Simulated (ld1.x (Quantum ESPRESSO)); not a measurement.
**Pseudopotential generation for cobalt (Co): ultrasoft, PBE, scalar-relativistic.**

- Element: cobalt
- Generator: ld1.x (Quantum ESPRESSO) 7.5
- Type: ultrasoft
- Functional: PBE
- Relativity: scalar-relativistic
- Frozen core: [Ar]
- Valence charge: 9
- Reference configuration: 3d7 4s2 4p0
- Partial waves: 4s (bound): rcut 2.30, rcutus 2.60 bohr; 4s channel at 3.1 Ry: rcut 2.30, rcutus 2.60 bohr; 4p (bound, empty): rcut 3.20, rcutus 3.65 bohr; 4p channel at 0.8 Ry: rcut 3.20, rcutus 3.65 bohr; 3d (bound): rcut 1.45, rcutus 1.80 bohr; 3d channel at 0.1 Ry: rcut 1.45, rcutus 1.80 bohr
- Local potential: all-electron potential smoothed inside 2.25 bohr (lloc = -1)
- Core correction: a·sin(br)/r model core inside 1.15 bohr
- Augmentation charge: PSQ, radius 1.60 bohr

All-electron outer shells of the reference configuration (PBE, scalar-relativistic, ld1.x):

| shell | level (eV) | outermost node (bohr) | outermost maximum (bohr) |
| --- | --- | --- | --- |
| 3s | -102.40 | 0.31 | 0.66 |
| 3p | -65.64 | 0.28 | 0.68 |
| 3d | -8.20 | – | 0.66 |
| 4s | -5.47 | 0.96 | 2.32 |
| 4p | -1.28 | 1.05 | 3.25 |

Results:

```json
{"Largest excitation error": "-194 meV (all-electron minus pseudo) for 3d6 4s0 4p0, out of 7 test configurations", "Lowest eigenvalue of the overlap operator": "-17.96 (p channel); it is negative, so in a basis up to 400 Ry S is not positive definite and the file is unfit for use", "Density cutoff estimated by the generator": "168 Ry"}
```

The ghost test of this file was not conclusive. Its overlap operator is not positive definite in a basis up to 400 Ry (lowest eigenvalue p -17.96), so the file is unfit for use: the generalised eigenproblem breaks down once the basis is large enough, and its test numbers describe a broken file.

Generation and tests took about 1.3 s on one core of a shared server CPU.
